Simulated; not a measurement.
All-electron atom: Ac II in [Rn] 7s2 (the NIST ground configuration). Method: scalar-relativistic Kohn-Sham, BLYP, spin-polarised, spherical densities, point nucleus; computed with a radial shooting solver on a logarithmic mesh with Libxc functionals.

Radial electron density D(r) = 4 pi r^2 rho(r):

```
   r/bohr * D(r) (the largest magnitude, 172, reaches the edge; | marks zero)
 0.002362 |                *
 0.003227 |                       *
 0.004444 |                              *
  0.00612 |                                    *
  0.00836 |                                        *
  0.01151 |                                       *
  0.01586 |                                   *
  0.02166 |                                    *
  0.02983 |                                             *
  0.04108 |                                                      *
  0.05612 |                                                  *
  0.07728 |                                           *
   0.1064 |                                                 *
   0.1454 |                                                *
   0.2002 |                                *
   0.2757 |                                   *
   0.3767 |                               *
   0.5188 |              *
   0.7144 |          *
   0.9839 |      *
    1.344 |  *
    1.851 | *
    2.549 |*
    3.482 *
    4.796 *
    6.604 *
    9.023 *
```

D(r) has 4 maxima, at r = 0.00913, 0.0445, 0.124, 0.308 bohr, and minima at 0.0182, 0.0785, 0.220 bohr, inside which lie 1.85, 10.89, 30.14 electrons.

Time and hardware: the run behind this took 0.35 s (wall time) on one thread (processor not recorded).
